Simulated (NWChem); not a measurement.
```
                 SMILES          formula  geometry optimised at
-  --------------------  ---------------  ---------------------
A        C#C[Si@@H](C)N          C3H7NSi    PBE-D3(BJ)/def2-SVP
B          [Cl][Pb][OH]  PbHOCl, singlet    PBE-D3(BJ)/def2-SVP
C  [NH2][Y]([NH2])[NH2]            YN3H6          PBE0/def2-SVP
D       [AlH]([Br])[Br]           AlHBr2          PBE0/def2-SVP
```

Problem. Rank by dipole moment, lowest first, as NWChem gives it at Hartree-Fock/def2-SVPD; def2 core potentials past Kr. Flexible species stand in one conformer each, which need not be the lowest.

Solution. C (0.00 D), A (0.71 D), D (1.08 D), B (6.23 D)
